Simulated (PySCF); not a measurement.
H$_{5}$FInNO$_{2}$, singlet, at a GFN2-xTB geometry (such geometries of metal compounds can be far from the true shape) (core potentials on In); DF-HF/def2-TZVPD run with PySCF.

Input for PySCF:
```python
from pyscf import gto, scf

mol = gto.M(
    atom='''
In   -0.047541    0.083424    0.159014
F     1.730429    0.781962   -0.330536
O    -0.314716   -1.507520    1.234617
H    -0.877518   -1.306785    1.980345
O    -1.361738    1.505296    0.216484
H    -0.952745    2.320955   -0.068168
N     0.170097   -1.149511   -1.759069
H    -0.527277   -1.128952   -2.496234
H     0.263920   -2.096614   -1.403860
H     1.070232   -0.849672   -2.124293
''',
    basis='def2-tzvpd',
    ecp={'In': 'def2-tzvpd'},
    charge=0,
    spin=0,
    verbose=4,
    max_memory=1800,
)

mf = scf.RHF(mol)
mf = mf.density_fit(auxbasis='def2-universal-jkfit')
mf.kernel()
```

Question: What does PySCF print? Leave out banner, timings and long lists.

Answer: 
```
PySCF version 2.14.0

[INPUT] verbose = 4
[INPUT] num. atoms = 10
[INPUT] num. electrons = 58
[INPUT] charge = 0
[INPUT] spin (= nelec alpha-beta = 2S) = 0
[INPUT] symmetry False subgroup None
[INPUT] Mole.unit = angstrom
[INPUT] Symbol           X                Y                Z      unit          X                Y                Z       unit  Magmom
[INPUT]  1 In    -0.047541000000   0.083424000000   0.159014000000 AA   -0.089839469688   0.157648512216   0.300492909972 Bohr   0.0
[INPUT]  2 F      1.730429000000   0.781962000000  -0.330536000000 AA    3.270036888005   1.477694019817  -0.624622514309 Bohr   0.0
[INPUT]  3 O     -0.314716000000  -1.507520000000   1.234617000000 AA   -0.594727047019  -2.848799927304   2.333087998732 Bohr   0.0
[INPUT]  4 H     -0.877518000000  -1.306785000000   1.980345000000 AA   -1.658268689376  -2.469465753690   3.742309682152 Bohr   0.0
[INPUT]  5 O     -1.361738000000   1.505296000000   0.216484000000 AA   -2.573311873413   2.844597176403   0.409095470350 Bohr   0.0
[INPUT]  6 H     -0.952745000000   2.320955000000  -0.068168000000 AA   -1.800427116549   4.385969297440  -0.128818850459 Bohr   0.0
[INPUT]  7 N      0.170097000000  -1.149511000000  -1.759069000000 AA    0.321436744610  -2.172260967175  -3.324158644213 Bohr   0.0
[INPUT]  8 H     -0.527277000000  -1.128952000000  -2.496234000000 AA   -0.996409121782  -2.133410087780  -4.717198602828 Bohr   0.0
[INPUT]  9 H      0.263920000000  -2.096614000000  -1.403860000000 AA    0.498736518795  -3.962026248929  -2.652910917232 Bohr   0.0
[INPUT] 10 H      1.070232000000  -0.849672000000  -2.124293000000 AA    2.022445369746  -1.605647375711  -4.014331978331 Bohr   0.0

nuclear repulsion = 300.018031048309
number of shells = 98
number of NR pGTOs = 369
number of NR cGTOs = 258
basis = def2-tzvpd
ecp = {'In': 'def2-tzvpd'}

******** <class 'pyscf.df.df_jk.DFRHF'> ********
method = DFRHF
initial guess = minao
damping factor = 0
level_shift factor = 0
DIIS = <class 'pyscf.scf.diis.CDIIS'>
diis_start_cycle = 1
diis_space = 8
diis_damp = 0
SCF conv_tol = 1e-09
SCF conv_tol_grad = None
SCF max_cycles = 50
direct_scf = False
Set gradient conv threshold to 3.16228e-05
Initial guess from minao.
******** <class 'pyscf.df.df.DF'> ********
auxbasis = def2-universal-jkfit
init E= -462.311432564981
  HOMO = -0.686093894239203  LUMO = -0.451348188088996  gap/eV = 6.38776
cycle= 1 E= -495.360066275941  delta_E=  -33  |g|= 2.01  |ddm|= 48.9
  HOMO = -0.268267375138741  LUMO = 0.00602170627230336  gap/eV = 7.46379
cycle= 2 E= -495.832247050114  delta_E= -0.472  |g|= 0.969  |ddm|= 4.78
  HOMO = -0.46288801778162  LUMO = 0.0202144594741114  gap/eV = 13.14589
cycle= 3 E= -495.961573449838  delta_E= -0.129  |g|= 0.141  |ddm|= 1.05
  HOMO = -0.452776239142142  LUMO = 0.0238443494194307  gap/eV = 12.96951
cycle= 4 E= -495.96589238748  delta_E= -0.00432  |g|= 0.0528  |ddm|= 0.165
  HOMO = -0.459475628317077  LUMO = 0.0245697471226656  gap/eV = 13.17155
cycle= 5 E= -495.966532760552  delta_E= -0.00064  |g|= 0.0159  |ddm|= 0.0735
  HOMO = -0.459448305334667  LUMO = 0.02499784263712  gap/eV = 13.18245
cycle= 6 E= -495.966675910784  delta_E= -0.000143  |g|= 0.0036  |ddm|= 0.0362
  HOMO = -0.460195462528294  LUMO = 0.0249613236920858  gap/eV = 13.20179
cycle= 7 E= -495.966682940043  delta_E= -7.03e-06  |g|= 0.00158  |ddm|= 0.00668
  HOMO = -0.460201923586208  LUMO = 0.0249929835312024  gap/eV = 13.20283
cycle= 8 E= -495.966684111184  delta_E= -1.17e-06  |g|= 0.00044  |ddm|= 0.00255
  HOMO = -0.460241126975891  LUMO = 0.0249947069886396  gap/eV = 13.20394
cycle= 9 E= -495.966684212571  delta_E= -1.01e-07  |g|= 0.000158  |ddm|= 0.000842
  HOMO = -0.460237200735521  LUMO = 0.0249940994664826  gap/eV = 13.20382
cycle= 10 E= -495.966684225582  delta_E= -1.3e-08  |g|= 6.83e-05  |ddm|= 0.000257
  HOMO = -0.460241198483109  LUMO = 0.0249940796508632  gap/eV = 13.20392
cycle= 11 E= -495.96668422804  delta_E= -2.46e-09  |g|= 2.26e-05  |ddm|= 0.000119
  HOMO = -0.460239382296268  LUMO = 0.024994183450243  gap/eV = 13.20388
cycle= 12 E= -495.966684228396  delta_E= -3.55e-10  |g|= 3.97e-06  |ddm|= 6.01e-05
  HOMO = -0.460239511176725  LUMO = 0.0249941350311289  gap/eV = 13.20388
Extra cycle  E= -495.966684228403  delta_E= -7.16e-12  |g|= 1.95e-06  |ddm|= 6.75e-06
converged SCF energy = -495.966684228403
```
